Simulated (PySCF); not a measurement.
Quadrupole couplings in NbSe(NH2)3, H6N3NbSe

Bonds: Nb1-Se2 2.296 Å, Nb1-N3 1.963 Å, Nb1-N6 1.963 Å, Nb1-N9 1.963 Å. N3 carries H4, H5; N6 carries H7, H8; N9 carries H10, H11.

Calculated values (PySCF 2.14.0): field gradients with picture change, PBE0/pcSseg-1 (x2c-TZVPall-2c with s functions decontracted on Nb, x2c-TZVPall-2c with s functions decontracted on Se), two-component X2C with spin–orbit coupling (screened-nuclear two-electron part), isolated molecule, finite nuclei, PBE0-D3(BJ)/def2-SVP geometry.

Quadrupole moments (barn): 93Nb -0.32, 14N 0.02044. Density functionals give field gradients at transition metals only roughly, most of all for d10 centres.

(1) Give Vzz, the asymmetry η and eQq/h.

(2) What do the heavy atoms' gradients become without picture change?

Answers

(1) 
```
nucleus     atoms  Vzz (au)     η  eQq/h (MHz)
   93Nb       Nb1     0.903  0.01        -67.9
    14N  N3/N6/N9    -0.576  0.87        -2.77
```

(2) 
| atoms | with picture change | without |
| --- | --- | --- |
| Nb1 | 0.903 | 1.005 |
| Se2 | -0.705 | -0.729 |

Vzz in au. Without picture change the untransformed operator acts on decoupled orbitals, whose amplitude near the nucleus is too large.

The PySCF run behind this (11 atoms in its input) took 6.9 min (wall time) on one thread of Arm Neoverse V1, with a peak memory of 1.6 GiB. The host was shared with other jobs.
